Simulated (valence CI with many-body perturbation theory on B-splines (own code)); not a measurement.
**E1 line list for Es17+**

Method: valence CI with perturbative core correlation (CI+MBPT): four valence electrons over a frozen Dirac-Fock core [Xe] 4f14 5d10, a basis of 8 s, 8 p, 9 d, 9 f, 6 g, 3 h, 2 i functions for each j, with the one-electron correlation potential Σ1, the two-electron term Σ2, the three-electron term Σ3, Breit, model QED; selected CI, second order for the rest, scaled by the run's own slope (own B-spline code, finite nucleus).

No measured spectrum was set against this ion. As an estimate, terms of the open shell hold to a few per cent of their energy, and close levels can change places; configurations with another count of f electrons can be misplaced by thousands of cm⁻¹. Core correlation moves these levels by up to 20000 cm⁻¹, and in measured spectra 5 to 20 % of such shifts remained as error; rates that hang on mixing are uncertain with them.

Lines 151 to 200 of 220 in falling wavelength, among levels below 33.184 eV, chosen from the strongest by gf and those to the six lowest levels. Wavelengths and rates use the calculated energies, so an error of 2000 cm⁻¹ moves a line at 42.49 nm by 0.85 % and its rate by three times that or more. Electric multipoles are in the length gauge, E1 and E2 with the static RPA response of the core. Weak lines are less certain than strong ones. Lines between different terms over intervals too small for the method are left out, as are lines whose strength nearly cancels. Where a level lies close to another of its J and parity, the split of strength between their lines is uncertain. The highest levels of a list are the least certain.

Levels are named by their leading jj configuration (3d3/2^4 stands for four electrons in 3d with j = 3/2), which in mixed levels can hold well under half, so a name can repeat and another be missing. Letters in brackets count levels of one name in rising energy.

| λ vac (nm) | Upper | Lower | A (s⁻¹) | S (a.u.) with core polarisation | S without |
| --- | --- | --- | --- | --- | --- |
| 42.49 | (5f5/2^2 5f7/2 6s) J=4 [c] | (5f5/2 5f7/2 6s^2) J=3 | 3.09e+07 | 1.05e-02 | 1.53e-02 |
| 42.44 | (5f5/2 5f7/2^2 6s) J=4 | (5f5/2 5f7/2 6s^2) J=4 | 1.42e+07 | 4.81e-03 | 7.11e-03 |
| 42.35 | (5f5/2^2 5f7/2 6s) J=3 [e] | (5f5/2 5f7/2 6s^2) J=4 | 3.34e+08 | 8.77e-02 | 1.29e-01 |
| 42.34 | (5f5/2^2 5f7/2 6s) J=5 [c] | (5f5/2 5f7/2 6s^2) J=5 | 3.51e+08 | 1.45e-01 | 2.13e-01 |
| 42.28 | (5f5/2^2 5f7/2 6s) J=3 [b] | (5f5/2^2 6s^2) J=2 | 1.03e+09 | 2.68e-01 | 3.93e-01 |
| 42.24 | (5f5/2 5f7/2 6s 6p1/2) J=4 [b] | (5f5/2 5f7/2 6s^2) J=3 | 1.43e+08 | 4.79e-02 | 6.99e-02 |
| 42.19 | (5f5/2 5f7/2^2 6s) J=6 [a] | (5f5/2 5f7/2 6s^2) J=5 | 9.17e+06 | 4.42e-03 | 6.51e-03 |
| 42.18 | (5f5/2 5f7/2^2 6s) J=2 | (5f5/2 6s^2 6p1/2) J=3 | 1.36e+07 | 2.52e-03 | 3.79e-03 |
| 42.15 | (5f5/2 5f7/2^2 6s) J=3 | (5f5/2 5f7/2 6s^2) J=3 | 3.32e+08 | 8.59e-02 | 1.26e-01 |
| 42.08 | (5f5/2^2 5f7/2 6s) J=4 [c] | (5f5/2 5f7/2 6s^2) J=4 | 5.78e+06 | 1.91e-03 | 2.87e-03 |
| 42.02 | (5f5/2 5f7/2^2 6s) J=4 | (5f5/2 6s^2 6p1/2) J=3 | 1.24e+08 | 4.09e-02 | 5.97e-02 |
| 41.98 | (5f5/2^2 6s 6p1/2) J=3 | (5f5/2^2 6s^2) J=4 | 2.44e+09 | 6.23e-01 | 9.17e-01 |
| 41.98 | (5f5/2 5f7/2 6s 6p1/2) J=2 [b] | (5f5/2 5f7/2 6s^2) J=3 | 9.21e+08 | 1.68e-01 | 2.48e-01 |
| 41.97 | (5f5/2 5f7/2^2 6s) J=5 [b] | (5f5/2 5f7/2 6s^2) J=5 | 7.55e+07 | 3.03e-02 | 4.45e-02 |
| 41.97 | (5f5/2^2 5f7/2 6s) J=5 [b] | (5f5/2^2 6s^2) J=4 | 3.28e+07 | 1.32e-02 | 1.92e-02 |
| 41.93 | (5f5/2^2 5f7/2 6s) J=3 [e] | (5f5/2 6s^2 6p1/2) J=3 | 3.78e+05 | 9.64e-05 | 1.40e-04 |
| 41.91 | (5f5/2^2 5f7/2 6s) J=3 [c] | (5f5/2^2 6s^2) J=2 | 3.67e+07 | 9.34e-03 | 1.36e-02 |
| 41.91 | (5f5/2 5f7/2 6s 6p1/2) J=2 [a] | (5f5/2 6s^2 6p1/2) J=3 | 1.96e+08 | 3.56e-02 | 5.29e-02 |
| 41.85 | (5f5/2 5f7/2 6s 6p1/2) J=4 [c] | (5f5/2 5f7/2 6s^2) J=3 | 4.94e+08 | 1.61e-01 | 2.35e-01 |
| 41.83 | (5f5/2 5f7/2 6s 6p1/2) J=4 [b] | (5f5/2 5f7/2 6s^2) J=4 | 6.12e+08 | 1.99e-01 | 2.92e-01 |
| 41.75 | (5f5/2 5f7/2^2 6s) J=3 | (5f5/2 5f7/2 6s^2) J=4 | 1.44e+08 | 3.62e-02 | 5.33e-02 |
| 41.71 | (5f5/2 5f7/2^2 6s) J=4 | (5f5/2 5f7/2 6s^2) J=5 | 1.55e+07 | 5.00e-03 | 7.35e-03 |
| 41.67 | (5f5/2^2 5f7/2 6s) J=4 [c] | (5f5/2 6s^2 6p1/2) J=3 | 2.76e+05 | 8.87e-05 | 1.16e-04 |
| 41.61 | (5f5/2^2 6s 6p1/2) J=4 [b] | (5f5/2^2 6s^2) J=4 | 1.28e+09 | 4.10e-01 | 6.02e-01 |
| 41.58 | (5f5/2 5f7/2 6s 6p1/2) J=5 [b] | (5f5/2 5f7/2 6s^2) J=4 | 7.71e+08 | 3.01e-01 | 4.40e-01 |
| 41.56 | (5f5/2^2 5f7/2 6s) J=1 [b] | (5f5/2^2 6s^2) J=2 | 1.23e+09 | 1.31e-01 | 1.92e-01 |
| 41.46 | (5f5/2 5f7/2 6s 6p1/2) J=4 [c] | (5f5/2 5f7/2 6s^2) J=4 | 6.69e+08 | 2.12e-01 | 3.11e-01 |
| 41.44 | (5f5/2 5f7/2 6s 6p1/2) J=3 | (5f5/2^2 6s^2) J=2 | 7.66e+08 | 1.88e-01 | 2.76e-01 |
| 41.43 | (5f5/2 5f7/2 6s 6p1/2) J=5 [c] | (5f5/2 5f7/2 6s^2) J=4 | 1.16e+09 | 4.49e-01 | 6.57e-01 |
| 41.42 | (5f5/2 5f7/2 6s 6p1/2) J=4 [b] | (5f5/2 6s^2 6p1/2) J=3 | 3.84e+07 | 1.21e-02 | 1.78e-02 |
| 41.37 | (5f5/2^2 5f7/2 6s) J=4 [c] | (5f5/2 5f7/2 6s^2) J=5 | 2.89e+08 | 9.08e-02 | 1.33e-01 |
| 41.34 | (5f5/2 5f7/2^2 6s) J=3 | (5f5/2 6s^2 6p1/2) J=3 | 4.85e+06 | 1.19e-03 | 1.71e-03 |
| 41.31 | (5f5/2^2 6s 6p1/2) J=4 [c] | (5f5/2^2 6s^2) J=4 | 9.83e+08 | 3.08e-01 | 4.52e-01 |
| 41.18 | (5f5/2 5f7/2 6s 6p1/2) J=2 [b] | (5f5/2 6s^2 6p1/2) J=3 | 4.30e+07 | 7.40e-03 | 1.12e-02 |
| 41.13 | (5f5/2 5f7/2 6s 6p1/2) J=4 [b] | (5f5/2 5f7/2 6s^2) J=5 | 7.15e+08 | 2.21e-01 | 3.25e-01 |
| 41.06 | (5f5/2^2 6s 6p1/2) J=2 | (5f5/2^2 6s^2) J=2 | 7.96e+08 | 1.36e-01 | 2.00e-01 |
| 41.06 | (5f5/2 5f7/2 6s 6p1/2) J=4 [c] | (5f5/2 6s^2 6p1/2) J=3 | 9.04e+07 | 2.78e-02 | 4.07e-02 |
| 41.05 | (5f5/2 5f7/2 6s 6p1/2) J=5 [a] | (5f5/2^2 6s^2) J=4 | 5.35e+08 | 2.01e-01 | 2.94e-01 |
| 41.02 | (5f5/2^2 5f7/2 6s) J=3 [d] | (5f5/2^2 6s^2) J=2 | 1.95e+08 | 4.64e-02 | 6.81e-02 |
| 40.92 | (5f5/2^2 5f7/2 6s) J=3 [b] | (5f5/2^2 6s^2) J=4 | 9.26e+06 | 2.19e-03 | 3.24e-03 |
| 40.88 | (5f5/2 5f7/2 6s 6p1/2) J=5 [b] | (5f5/2 5f7/2 6s^2) J=5 | 1.66e+09 | 6.15e-01 | 9.03e-01 |
| 40.86 | (5f5/2^2 5f7/2 6s) J=2 [d] | (5f5/2^2 6s^2) J=2 | 3.47e+07 | 5.83e-03 | 8.53e-03 |
| 40.85 | (5f5/2 5f7/2^2 6s) J=6 [b] | (5f5/2 5f7/2 6s^2) J=5 | 2.04e+07 | 8.95e-03 | 1.31e-02 |
| 40.84 | (5f5/2^2 5f7/2 6s) J=4 [b] | (5f5/2^2 6s^2) J=4 | 9.04e+07 | 2.73e-02 | 4.02e-02 |
| 40.76 | (5f5/2 5f7/2 6s 6p1/2) J=4 [c] | (5f5/2 5f7/2 6s^2) J=5 | 2.50e+07 | 7.53e-03 | 1.10e-02 |
| 40.74 | (5f5/2 5f7/2 6s 6p1/2) J=6 [b] | (5f5/2 5f7/2 6s^2) J=5 | 6.16e+08 | 2.67e-01 | 3.91e-01 |
| 40.73 | (5f5/2 5f7/2 6s 6p1/2) J=5 [c] | (5f5/2 5f7/2 6s^2) J=5 | 7.41e+08 | 2.72e-01 | 3.99e-01 |
| 40.73 | (5f5/2^2 5f7/2 6s) J=1 [c] | (5f5/2^2 6s^2) J=2 | 4.42e+08 | 4.42e-02 | 6.47e-02 |
| 40.58 | (5f5/2^2 5f7/2 6s) J=3 [c] | (5f5/2^2 6s^2) J=4 | 2.38e+07 | 5.51e-03 | 8.12e-03 |
| 40.38 | (5f5/2 5f7/2 6s 6p1/2) J=4 [a] | (5f5/2^2 6s^2) J=4 | 1.13e+07 | 3.31e-03 | 4.89e-03 |

Time and hardware: the calculation behind this took 9.9 min (wall time) on one thread of Intel Xeon at 2.3 GHz. The host was shared, so the time is rough.
